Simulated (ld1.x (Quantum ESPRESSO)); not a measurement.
**H TM: all-electron and pseudo phase curves**

H (Z = 1), norm-conserving Troullier–Martins (Kleinman–Bylander form), made with ld1.x (Quantum ESPRESSO) 7.5 (BLYP, non-relativistic). Core none, reference 1s0.5 (charge +0.5). Waves: 2p channel at 0.35 Ry: rc 0.80 bohr; 1s (bound): rc 0.80 bohr. Local part: the s channel. Core correction: none.

The phase is arctan(r·u′/u) with u = r·R(r), unwrapped; energies in Ry, scanned from -3 to 5 Ry. A pole is an energy at which the radial function vanishes at the test radius. The pseudo phase is shifted by a multiple of π to meet the all-electron one at the reference energy, and phase errors are pseudo minus all-electron; the curves can meet again beyond the range given. Levels narrower than the energy grid can be missing from the lists of poles.

Q: For each channel, where are the poles, and over which energies does the pseudopotential scatter like the atom?

A:

| channel | radius (bohr) | reference energy (Ry) | poles, all-electron | poles, pseudo | unbroken range about the reference energy with phases within 0.05 rad | phase error 1 Ry above the reference energy (rad) |
| --- | --- | --- | --- | --- | --- | --- |
| s | 0.90 | -0.94 | none | none | the whole range | +0.000 |
| p | 0.90 | 0.35 | none | none | the whole range | -0.000 |

Phases in the s channel:

```csv
E (Ry),all-electron,pseudo
-3.00,0.701,0.701
-2.76,0.653,0.653
-2.52,0.599,0.599
-2.28,0.538,0.538
-2.04,0.470,0.470
-1.80,0.394,0.394
-1.56,0.308,0.308
-1.32,0.214,0.214
-1.08,0.111,0.111
-0.84,0.001,0.001
-0.60,-0.116,-0.116
-0.36,-0.235,-0.235
-0.12,-0.355,-0.355
0.12,-0.471,-0.470
0.36,-0.581,-0.580
0.60,-0.683,-0.682
0.84,-0.776,-0.775
1.08,-0.860,-0.859
1.32,-0.936,-0.935
1.56,-1.003,-1.002
1.80,-1.063,-1.062
2.04,-1.117,-1.116
2.28,-1.165,-1.164
2.52,-1.208,-1.207
2.76,-1.247,-1.245
3.00,-1.282,-1.280
3.24,-1.314,-1.312
3.48,-1.343,-1.341
3.72,-1.370,-1.368
3.96,-1.395,-1.392
4.20,-1.417,-1.415
4.44,-1.438,-1.435
4.68,-1.458,-1.455
4.92,-1.476,-1.473
```

The run behind this took 1.2 s (wall time) on one thread (processor not recorded).
